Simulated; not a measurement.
## Ligand exchange: AlH(CH3)2(OH2) + CH8O3Si2 → Al(CH3)2(OH)(OH2) + CH8O2Si2

Gas-phase species: AlH(CH3)2(OH2), singlet; CH8O3Si2 `C[SiH](O)O[SiH2]O`, singlet; Al(CH3)2(OH)(OH2), singlet; CH8O2Si2 `C[SiH](O)O[SiH3]`, singlet. The partners trade H for OH: Al–H and Si–OH bonds give way to Al–OH and Si–H.

Shapes, held fixed at every level: PBE0-D4/def2-TZVP. Flexible molecules stand in one conformer, not always the lowest. Programs: an electronic-structure code. Electronic energies: no zero-point or thermal term.

**Question.** Estimate ΔE of this reaction.

**Answer.** The highest level, CCSD(T)/CBS estimate, gives ΔE = -34.3 kJ/mol; the levels span -36.4 to -31.9. The column of differences is taken from that level and isn't an error. No measured value is set beside it here. The CBS estimate extrapolates MP2 from def2-TZVPP and def2-QZVPP and adds CCSD(T) − MP2 in the triple-zeta set, cores frozen.

| level | kind | ΔE (kJ/mol) | less CCSD(T)/CBS estimate |
| --- | --- | --- | --- |
| PBE-D4/def2-TZVPP | GGA | -34.2 | +0.1 |
| r2SCAN-D4/def2-TZVPP | meta-GGA | -33.7 | +0.6 |
| B3LYP-D4/def2-TZVPP | global hybrid | -34.9 | -0.6 |
| PBE0-D4/def2-TZVPP | global hybrid | -31.9 | +2.4 |
| B2PLYP/def2-TZVPP | double hybrid | -36.4 | -2.1 |
| CCSD(T)/def2-TZVPP | coupled cluster or CI | -34.2 | +0.1 |
| CCSD(T)/CBS estimate | coupled cluster or CI | -34.3 | 0.0 |

Time and hardware: 31 timed runs behind this (inputs of 13 to 14 atoms) took 2.4 s to 4.8 min of wall time each (median 7 s), on 2 to 4 threads of various AMD EPYC and Arm Neoverse processors, plus one NVIDIA H100 GPU for 10 of the runs. The hosts and some GPUs were shared, and the program was a development build.
